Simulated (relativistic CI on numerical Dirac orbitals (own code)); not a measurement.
## Cn7+: computed level list

Method of calculation: Dirac-Coulomb-Breit CI, separate exchange-only KLI orbitals for each configuration, model QED, unscaled Slater integrals (own radial code, finite nucleus).

Configuration list (outside the closed core [Xe] 4f14 5d10 5f14): 6s²6p⁶6d⁵, 6s²6p⁶6d⁴7s, 6s²6p⁶6d⁴6f, 6s²6p⁶6d³7s7p, 6s²6p⁶6d⁴7p, 6s²6p⁵6d⁶, 6s²6p⁶6d³6f7s, 6s²6p⁶6d⁴8s, 6s6p⁶6d⁶, 6s²6p⁶6d³7s², 6s²6p⁶6d²6f7s², 6s²6p⁶6d²7s²7p, 6s²6p⁶6d²7s²8s, 6p⁶6d⁷, 6p⁵6d⁸. Double excitations out of closed p, d and f shells are left out; levels of such configurations are missing from the list, as are those of other unlisted configurations, and high levels can miss mixing partners.

The lowest level is 6s²6p⁶6d⁵ ⁶S5/2, with 31 % of that term; Hund's rules for 6s²6p⁶6d⁵ give ⁶S with J = 5/2, in agreement.

| No. | Configuration | Term | J | E (cm⁻¹) | % | Landé g | Lifetime (s) |
| --- | --- | --- | --- | --- | --- | --- | --- |
| 1 | 6s²6p⁶6d⁵ | ⁶S | 5/2 | 0.0 | 31 | 1.536 |  |
| 2 | 6s²6p⁶6d⁵ | ⁶S | 5/2 | 21660.0 | 35 | 1.256 | 2.66e-03 |
| 3 | 6s²6p⁶6d⁵ | ⁴D | 3/2 | 34627.0 | 42 | 1.267 | 1.53e-03 |
| 4 | 6s²6p⁶6d⁵ | ⁴G | 7/2 | 34688.1 | 39 | 1.157 | 4.19e-03 |
| 5 | 6s²6p⁶6d⁵ | ⁴G | 11/2 | 38238.5 | 46 | 1.145 |  |
| 6 | 6s²6p⁶6d⁵ | ⁴P | 1/2 | 40429.5 | 48 | 1.894 | 1.31e-01 |
| 7 | 6s²6p⁶6d⁵ | ⁴G | 9/2 | 41270.2 | 45 | 1.154 | 1.86e-01 |
| 8 | 6s²6p⁶6d⁵ | ⁴D | 5/2 | 41306.9 | 39 | 1.169 | 7.24e-03 |
| 9 | 6s²6p⁶6d⁵ | ²F | 7/2 | 49041.3 | 33 | 1.109 | 2.60e-02 |
| 10 | 6s²6p⁶6d⁵ | ²D | 5/2 | 54938.0 | 34 | 1.236 | 8.99e-04 |
| 11 | 6s²6p⁶6d⁵ | ²D | 3/2 | 57656.4 | 54 | 0.828 | 5.85e-03 |
| 12 | 6s²6p⁶6d⁵ | ⁴D | 7/2 | 62028.7 | 48 | 1.214 | 1.97e-03 |
| 13 | 6s²6p⁶6d⁵ | ⁴D | 1/2 | 63756.9 | 64 | 0.884 | 1.63e-03 |
| 14 | 6s²6p⁶6d⁵ | ²I | 11/2 | 65295.7 | 55 | 1.072 | 2.58e-03 |
| 15 | 6s²6p⁶6d⁵ | ⁴G | 9/2 | 65994.5 | 46 | 1.150 | 2.81e-03 |
| 16 | 6s²6p⁶6d⁵ | ⁴P | 3/2 | 68326.1 | 46 | 1.160 | 7.92e-04 |
| 17 | 6s²6p⁶6d⁴7s | ⁶D | 1/2 | 69625.8 | 33 | 2.435 | 1.92e-03 |
| 18 | 6s²6p⁶6d⁵ | ²F | 5/2 | 70188.7 | 43 | 0.988 | 1.59e-03 |
| 19 | 6s²6p⁶6d⁵ | ²I | 13/2 | 71932.2 | 100 | 1.076 | 1.15e-02 |
| 20 | 6s²6p⁶6d⁵ | ²G | 7/2 | 77840.3 | 50 | 1.015 | 4.52e-03 |
| 21 | 6s²6p⁶6d⁵ | ²H | 9/2 | 78912.6 | 51 | 1.111 | 1.01e-03 |
| 22 | 6s²6p⁶6d⁵ | ⁴F | 5/2 | 79713.1 | 61 | 1.044 | 1.19e-03 |
| 23 | 6s²6p⁶6d⁵ | ²D | 3/2 | 84127.3 | 74 | 0.899 | 2.35e-03 |
| 24 | 6s²6p⁶6d⁵ | ²S | 1/2 | 85027.4 | 42 | 1.857 | 1.03e-03 |
| 25 | 6s²6p⁶6d⁴7s | ⁶D | 3/2 | 85835.1 | 64 | 1.704 | 1.25e-03 |
| 26 | 6s²6p⁶6d⁵ | ²G | 7/2 | 86029.4 | 40 | 1.050 | 1.87e-03 |
| 27 | 6s²6p⁶6d⁵ | ⁴P | 5/2 | 92813.2 | 27 | 1.321 | 5.56e-04 |
| 28 | 6s²6p⁶6d⁵ | ²G | 9/2 | 95312.9 | 61 | 1.119 | 2.07e-03 |
| 29 | 6s²6p⁶6d⁴7s | ⁶D | 5/2 | 97193.5 | 57 | 1.483 | 7.90e-04 |
| 30 | 6s²6p⁶6d⁴7s | ⁶D | 7/2 | 101247.7 | 36 | 1.331 | 8.87e-04 |
| 31 | 6s²6p⁶6d⁵ | ⁴F | 7/2 | 103155.8 | 23 | 1.242 | 7.08e-04 |
| 32 | 6s²6p⁶6d⁵ | ²D | 3/2 | 103440.8 | 45 | 0.942 | 6.50e-04 |
| 33 | 6s²6p⁶6d⁴7s | ⁶D | 9/2 | 104659.0 | 30 | 1.311 | 7.14e-04 |
| 34 | 6s²6p⁶6d⁴7s | ²P | 1/2 | 106310.7 | 33 | 1.323 | 2.68e-04 |
| 35 | 6s²6p⁶6d⁵ | ²H | 11/2 | 107268.9 | 59 | 1.069 | 7.45e-04 |
| 36 | 6s²6p⁶6d⁵ | ²D | 5/2 | 107920.2 | 55 | 1.139 | 7.70e-04 |
| 37 | 6s²6p⁶6d⁵ | ²P | 3/2 | 109381.1 | 49 | 1.128 | 7.13e-04 |
| 38 | 6s²6p⁶6d⁵ | ²G | 9/2 | 113135.9 | 63 | 1.119 | 9.65e-04 |
| 39 | 6s²6p⁶6d⁴7s | ⁴H | 7/2 | 113206.0 | 39 | 0.954 | 7.52e-04 |
| 40 | 6s²6p⁶6d⁵ | ²D | 5/2 | 116100.5 | 42 | 1.060 | 7.26e-04 |
| 41 | 6s²6p⁶6d⁴7s | ⁴D | 3/2 | 119229.9 | 26 | 1.003 | 5.04e-04 |
| 42 | 6s²6p⁶6d⁵ | ²G | 7/2 | 119602.5 | 60 | 0.983 | 8.53e-04 |
| 43 | 6s²6p⁶6d⁴7s | ⁴G | 5/2 | 120968.0 | 30 | 0.942 | 6.12e-04 |
| 44 | 6s²6p⁶6d⁴7s | ⁴H | 9/2 | 125503.9 | 40 | 1.198 | 5.53e-04 |
| 45 | 6s²6p⁶6d⁵ | ²P | 1/2 | 126214.9 | 27 | 1.646 | 3.72e-04 |
| 46 | 6s²6p⁶6d⁴7s | ²D | 5/2 | 131474.1 | 24 | 1.260 | 2.68e-04 |
| 47 | 6s²6p⁶6d⁴7s | ⁴G | 7/2 | 131554.6 | 27 | 1.180 | 3.27e-04 |
| 48 | 6s²6p⁶6d⁵ | ²P | 1/2 | 131763.9 | 42 | 1.319 | 3.94e-04 |
| 49 | 6s²6p⁶6d⁴7s | ⁴H | 11/2 | 134150.8 | 68 | 1.161 | 6.07e-04 |
| 50 | 6s²6p⁶6d⁴7s | ⁴F | 3/2 | 134341.7 | 30 | 1.137 | 3.57e-04 |
| 51 | 6s²6p⁶6d⁴7s | ⁴H | 13/2 | 138892.8 | 65 | 1.176 | 5.21e-04 |
| 52 | 6s²6p⁶6d⁴7s | ⁴H | 7/2 | 139152.8 | 29 | 1.094 | 3.13e-04 |
| 53 | 6s²6p⁶6d⁴7s | ⁴D | 3/2 | 139753.3 | 30 | 1.132 | 2.92e-04 |
| 54 | 6s²6p⁶6d⁴7s | ⁴D | 5/2 | 142431.1 | 44 | 1.189 | 3.30e-04 |
| 55 | 6s²6p⁶6d⁴7s | ⁴F | 5/2 | 143748.8 | 40 | 1.140 | 2.93e-04 |
| 56 | 6s²6p⁶6d⁴7s | ⁴D | 3/2 | 144856.5 | 41 | 1.101 | 2.33e-04 |
| 57 | 6s²6p⁶6d⁴7s | ²H | 9/2 | 145138.4 | 29 | 1.091 | 2.95e-04 |
| 58 | 6s²6p⁶6d⁵ | ²D | 5/2 | 147759.0 | 49 | 1.181 | 3.10e-04 |
| 59 | 6s²6p⁶6d⁴7s | ⁴G | 9/2 | 148203.0 | 44 | 1.130 | 3.33e-04 |
| 60 | 6s²6p⁶6d⁴7s | ⁴D | 1/2 | 149040.6 | 70 | 0.319 | 2.21e-04 |
| 61 | 6s²6p⁶6d⁴7s | ⁴D | 7/2 | 149623.9 | 34 | 1.205 | 2.53e-04 |
| 62 | 6s²6p⁶6d⁴7s | ²I | 11/2 | 150028.5 | 53 | 1.023 | 3.87e-04 |
| 63 | 6s²6p⁶6d⁴7s | ²G | 7/2 | 153212.2 | 42 | 1.037 | 2.97e-04 |
| 64 | 6s²6p⁶6d⁴7s | ⁴D | 3/2 | 155711.1 | 26 | 1.031 | 2.76e-04 |
| 65 | 6s²6p⁶6d⁴7s | ⁴F | 9/2 | 157774.9 | 53 | 1.220 | 2.30e-04 |
| 66 | 6s²6p⁶6d⁴7s | ²F | 5/2 | 157914.1 | 27 | 1.136 | 2.73e-04 |
| 67 | 6s²6p⁶6d⁴7p | ⁴D° | 1/2 | 159767.7 | 35 | 0.723 | 6.69e-10 |
| 68 | 6s²6p⁶6d⁴7s | ⁴F | 3/2 | 160507.7 | 44 | 0.717 | 2.94e-04 |
| 69 | 6s²6p⁶6d⁴7s | ⁴P | 5/2 | 160594.0 | 36 | 1.272 | 1.93e-04 |
| 70 | 6s²6p⁶6d⁴7s | ²G | 7/2 | 166249.9 | 30 | 1.203 | 2.03e-04 |

Energies count from the lowest computed level; ° marks odd parity; lifetimes are radiative, by E1, M1, E2 decay to levels of this space only; some are left blank where a channel outside the calculation adds to the decay or the decay crosses a small, uncertain gap.

The mean weight of the leading LS term, summed over parents, in these 70 levels is 44 %, and that of the leading jj configuration (from the same eigenvectors) 72 %, so jj coupling describes them better and the LS labels are nominal.

At this charge configurations can still be misplaced by up to about 7 % of their energy. Terms inside the open d or f shell come out 10 to 20 % too wide with unscaled integrals. Levels and lines within the n = 5 or 6 shells can be off by up to 10 % or somewhat more, and those that change n by about 2 %, since core polarisation is missing.

LS names give the leading component of a level, which can be under half, so a name can repeat, a term be missing and a line seem to break the LS rules.

The run behind this took 3.8 s (wall time) on one thread of Arm Neoverse N1. The host was shared with other jobs.
